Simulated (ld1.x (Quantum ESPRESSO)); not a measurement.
Pseudopotential generation for Te (Z = 52): PAW, PBE, scalar-relativistic.

The input file (ld1.x (Quantum ESPRESSO) 7.5):

```
&input
   title='Te', zed=52., rel=1, dft='PBE', iswitch=3,
   config='[Kr] 4d10 5s1 5p5',
   nld=3, rlderiv=1.85, eminld=-14.0, emaxld=5.0, deld=0.04
 /
 &inputp
   pseudotype=3, lpaw=.true., tm=.true., lloc=-2, rcloc=0.90,
   nlcc=.true.,
   which_augfun='PSQ', rmatch_augfun_nc=.true.,
   file_pseudopw='Te.UPF', file_wfcaegen='ae.wfc', file_wfcncgen='nc.wfc', file_beta='beta', file_chi='chi', file_wfcusgen='us.wfc'
 /
6
4S  1  0   2.00   0.00  1.00  1.05  0.0
5S  2  0   1.00   0.00  1.00  1.05  0.0
4P  2  1   6.00   0.00  1.30  1.70  0.0
5P  3  1   5.00   0.00  1.30  1.70  0.0
4D  3  2  10.00   0.00  0.90  1.15  0.0
4D  3  2   0.00  -2.00  0.90  1.15  0.0
 &test
   configts(1)='4s2 4p6 4d10 5s1 5p5'
 /
```

Command:

```bash
ld1.x < Te.in > Te.out
```

Output (shortened: banner, matrices, multipoles, cross overlaps and the repeated all-electron block are left out):

```
[... start of the log left out ...]
     s(3D/3D) =  1.000000  <r> =   0.2968  <r2> =    0.1043  r(max) =   0.2372
     s(4D/4D) =  1.000000  <r> =   0.9697  <r2> =    1.1051  r(max) =   0.8076
     s(5S/5S) =  1.000000  <r> =   2.0666  <r2> =    4.8473  r(max) =   1.7749
     s(5P/5P) =  1.000000  <r> =   2.6189  <r2> =    7.9358  r(max) =   2.1410

     ------------------------ End of All-electron run ------------------------

     --------------------- Generating PAW atomic setup --------------------

      Generating local potential from pseudized AE potential:
      Matching radius rcloc =   0.9000
      Enforcing V''(0)=0 (lloc=-2)

      Local pseudo, rcloc= 0.904 Estimated cut-off energy=    38.21 Ry

      Computing core charge for nlcc:

       r > 0.50 : true rho core
       r < 0.50 : rho core = a sin(br)/r    a=  71.37  b=   5.44

      Integrated core pseudo-charge :   8.31
      Wfc-us  4S rcutus= 1.050  Estimated cut-off energy=    47.97 Ry
      Wfc-us  5S rcutus= 1.050  Estimated cut-off energy=    90.41 Ry
      Wfc-us  4P rcutus= 1.688  Estimated cut-off energy=    31.64 Ry
      Wfc-us  5P rcutus= 1.688  Estimated cut-off energy=    24.56 Ry
      Wfc-us  4D rcutus= 1.160  Estimated cut-off energy=    86.60 Ry
      Wfc-us  4D rcutus= 1.160  Estimated cut-off energy=    91.45 Ry

     Required augmentation: PSQ   radius:    1.700000

 %%%%%%%%%%%%%%%%%%%%%%%%%%%%%%%%%%%%%%%%%%%%%%%%%%%%%%%%%%%%%%%%%%%%%%%%%%%%%%
     Error in routine find_q (1):
     problem finding q
 %%%%%%%%%%%%%%%%%%%%%%%%%%%%%%%%%%%%%%%%%%%%%%%%%%%%%%%%%%%%%%%%%%%%%%%%%%%%%%

     stopping ...
```

The run stopped because no Bessel wave vectors were found for the pseudised augmentation function at its matching radius.

The run took about 1.2 s on one core of a shared server CPU.
